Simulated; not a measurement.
```yaml
crystal:
  periodic: [false, false, false]
  atoms:
    - {symbol: O, position_ang: [1.306771, 0.951027, 0.068548]}
    - {symbol: C, position_ang: [0.441303, -0.078649, -0.096822]}
    - {symbol: F, position_ang: [1.051967, -1.137740, -0.744095]}
    - {symbol: C, position_ang: [-0.759839, 0.280775, -0.982062]}
    - {symbol: F, position_ang: [-0.267411, 0.858693, -2.109323]}
    - {symbol: F, position_ang: [-1.546310, 1.181143, -0.372009]}
    - {symbol: C, position_ang: [0.066978, -0.611807, 1.289185]}
    - {symbol: F, position_ang: [-0.866553, -1.579960, 1.144993]}
    - {symbol: F, position_ang: [-0.445602, 0.355570, 2.062879]}
    - {symbol: H, position_ang: [1.411641, 1.413976, -0.771975]}
    - {symbol: H, position_ang: [-1.345766, -0.596771, -1.261073]}
    - {symbol: H, position_ang: [0.952830, -1.036247, 1.771762]}
basis:
  gaussian: {orbitals: cc-pVTZ, point_charges: [{charge: 1.00, position_ang: [4.346, 0.844, 0.184]}]}
hamiltonian: {xc: {name: PBE0}, dispersion: d4}
```

```sh
$ dft run in.yaml --threads 5 --pin off --events-out ev --progress --plain --max-ram 66560MiB --backend cuda --devices 0, --max-vram 37GiB
```

Shortened log:

```
Functional definition: PBE0
1596 factors; their error is unknown
mean field evaluation 1: about -18775.7939 eV, gradient 5.5e1 eV
mean field evaluation 2: about -18773.1861 eV, gradient 6.9e1 eV
mean field evaluation 4: about -18779.8381 eV, gradient 2.3e0 eV
mean field evaluation 8: about -18779.8419 eV, gradient 4.3e-2 eV
mean field evaluation 16: about -18779.8264 eV, gradient 2.4e-4 eV
mean field -18779.82644245 eV, -690.1458923365 hartree, gradient 5.2e-5 eV, S^2 0.000000; 0 other end points of the search recorded, 0 dependent functions left out
reference -18779.82646350 eV, -690.1458931100 hartree; 37, 37 occupied and 275, 275 virtual orbitals, 1596 factors
Total energy: -18780.04081679 eV, -690.1537704483 hartree
```

Run time 12 s (5 threads of an AMD EPYC 7R13 on a shared host and a share of an NVIDIA H100 80 GB); peak host memory 0.83 GiB.
